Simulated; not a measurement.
C18⁻ (started as a model of: cyclo[18]carbon). Total charge -1; doublet. Geometry PBE-D4/def2-SVP, that of the neutral singlet; atoms count from 1.

```
atom   x (Å)   y (Å)   z (Å)
  C1  -2.314  -0.889   2.770
  C2  -1.380  -0.323   3.470
  C3  -0.258   0.284   3.699
  C4   0.890   0.865   3.538
  C5   1.919   1.326   2.896
  C6   2.743   1.647   1.949
  C7   3.198   1.746   0.738
  C8   3.312   1.659  -0.550
  C9   2.980   1.350  -1.765
 C10   2.333   0.894  -2.792
 C11   1.370   0.320  -3.443
 C12   0.262  -0.290  -3.728
 C13  -0.882  -0.860  -3.509
 C14  -1.934  -1.338  -2.919
 C15  -2.722  -1.634  -1.934
 C16  -3.224  -1.758  -0.745
 C17  -3.288  -1.642   0.545
 C18  -3.005  -1.358   1.778
```

Question: Estimate the Mulliken populations from the PBE0/def2-SVP orbitals of the program.

Answer: 
```csv
atom,charge (e),spin (α − β)
C1,0.17,-0.02
C2,-0.27,0.09
C3,0.15,0.07
C4,-0.26,-0.02
C5,0.13,0.20
C6,-0.24,-0.15
C7,0.12,0.31
C8,-0.23,-0.23
C9,0.11,0.34
C10,-0.23,-0.22
C11,0.12,0.29
C12,-0.24,-0.13
C13,0.14,0.18
C14,-0.26,0.00
C15,0.16,0.05
C16,-0.27,0.11
C17,0.17,-0.03
C18,-0.28,0.14
```
Mulliken values depend strongly on the basis.

Question: Where does the spin sit?

Answer: Summed by element: C 1.00, of 1 unpaired in all. Largest on single atoms: C9 0.34, C7 0.31, C11 0.29.

Question: And the Mayer bond orders between heavy atoms (over 0.3)?

Answer: C1–C2 1.72 (1.30 Å); C1–C18 1.65 (1.30 Å); C2–C3 1.61 (1.30 Å); C3–C4 1.76 (1.30 Å); C4–C5 1.60 (1.30 Å); C5–C6 1.76 (1.30 Å); C6–C7 1.61 (1.30 Å); C7–C8 1.71 (1.30 Å); C8–C9 1.66 (1.30 Å); C9–C10 1.65 (1.30 Å); C10–C11 1.72 (1.30 Å); C11–C12 1.61 (1.30 Å); C12–C13 1.76 (1.30 Å); C13–C14 1.60 (1.30 Å); C14–C15 1.76 (1.30 Å); C15–C16 1.62 (1.30 Å); C16–C17 1.71 (1.30 Å); C17–C18 1.66 (1.30 Å).
